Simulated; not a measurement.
A set of 12 reactions (ligand exchange), with CCSD(T)/CBS values in kJ/mol:

```csv
reaction,ΔE
`N[SiH](F)[O][SnH3]` + `N[SiH2]N` → `N[SiH2]N[SiH](N)F` + `[OH][SnH3]`,58.8
`Cl[SiH2][GeH3]` + `F[SiH](F)S` → `F[SiH](F)[S][GeH3]` + `[SiH3]Cl`,-38.3
`CCO[Si](C)(C)OCC` + `CCO` → `CCO[Si](C)(OCC)OCC` + CH₄,-114.8
`[NH2][W](=[O])(=[O])[Cl]` + NH₃ → `[NH2][W]([NH2])(=[O])=[O]` + HCl,62.7
`F[Si](F)(F)B(Cl)Cl` + `O[Si](Cl)(Cl)Cl` → `F[Si](F)(F)O[Si](Cl)(Cl)Cl` + `ClBCl`,-152.3
`[SiH3][GeH2][B](Cl)Cl` + `OC(O)(O)O` → `OC(O)(O)O[SiH3]` + `Cl[B](Cl)[GeH3]`,-55.1
`CC[O][GeH]([CH3])[F]` + H–F → `CC[O][GeH]([F])[F]` + CH₄,-64.6
`F[SiH2][AlH][NH][SiH3]` + H₂Se → `[SiH3][NH][AlH][SeH]` + `F[SiH3]`,-135.1
`CN[SiH2]O` + CH₃OH → `CN[SiH2]OC` + H₂O,-5.5
`O[SiH](O)[SiH2][SiH3]` + H–F → `O[SiH](F)[SiH2][SiH3]` + H₂O,-41.1
`O[C](F)(F)[AlH2]` + `O[SiH](O)O` → `O[SiH](O)[O][AlH2]` + `OC(F)F`,-193.3
`O[Si](F)(F)CCl` + H–F → `O[Si](F)(F)F` + `CCl`,-151.1
```

Isolated molecules relaxed with PBE0-D4/def2-TZVP; ΔE leaves out vibrations. CCSD(T)/CBS is the MP2 limit (def2-TZVPP, def2-QZVPP) plus CCSD(T) − MP2 in def2-TZVPP, frozen cores. This one scheme is used for every species. DFT in def2-TZVPP. B3LYP here is the variant with VWN-RPA as its local correlation; programs differ in this. def2 core potentials past Kr. For Ge, Se, Sn, W outer-core shells are correlated without core-valence functions, which leaves a few kJ/mol of doubt a bond. Scalar relativity is left out up to krypton. One conformer a species, not always the lowest.

**Question.** Give the mean, mean absolute and largest difference (level minus CCSD(T)/CBS, kJ/mol) for: PBE-D4, r2SCAN-D4, B3LYP-D4, ωB97X-V, PBE, r2SCAN, HF/def2-TZVPP, MP2/def2-TZVPP, CCSD/def2-TZVPP, CCSD(T)/def2-TZVPP, HF/def2-QZVPP, MP2/def2-QZVPP, SCS-MP2/def2-QZVPP, MP2/CBS(def2). (Best estimate.)

**Answer.** Computed: 
```
             level   mean  mean absolute  largest
            PBE-D4    9.2           11.7     30.1
         r2SCAN-D4    0.0            4.2    -15.3
          B3LYP-D4   -0.8            3.5    -12.2
           ωB97X-V   -0.1            3.9    -12.7
               PBE    9.3           12.2     31.9
            r2SCAN    0.2            4.6    -16.4
     HF/def2-TZVPP  -13.6           17.2    -31.9
    MP2/def2-TZVPP   -2.3            5.0     11.8
   CCSD/def2-TZVPP   -2.8            3.8     -7.8
CCSD(T)/def2-TZVPP   -1.1            2.1     -6.1
     HF/def2-QZVPP  -14.9           18.6    -34.8
    MP2/def2-QZVPP   -2.1            4.7     13.0
SCS-MP2/def2-QZVPP   -4.2            6.2     -9.9
     MP2/CBS(def2)   -1.2            4.2     13.6
```

The largest T1 diagnostic in the set is 0.022, for `[NH2][W]([NH2])(=[O])=[O]` (customary mark 0.02).

CCSD(T)/CBS is a level of theory with its own doubt, and the functionals carry their triple-zeta basis error, so these figures describe this set and don't rank the functionals.

Wall-clock times of runs on species here (2 to 29 atoms): PBE-D4/def2-TZVPP single point (44 runs), 0.2 to 17 s each on 2 to 5 threads, plus one NVIDIA H100 GPU for 8 of the runs; B3LYP-D4/def2-TZVPP single point (44 runs), 0.25 to 27 s each on 2 to 5 threads, plus one NVIDIA H100 GPU for 8 of the runs; MP2/def2-QZVPP single point (31 runs), 3.5 to 49 s each on 2 to 5 threads, plus one NVIDIA H100 GPU for 9 of the runs; PBE0-D4/def2-TZVP vibrational analysis (31 runs), 0.8 s to 3.4 min each on 2 to 4 threads, plus one NVIDIA H100 GPU for 2 of the runs. They ran on various AMD EPYC, Arm Neoverse and Intel Xeon processors (where recorded). Some hosts and some GPUs were shared, so the times are rough. The program was a development build.
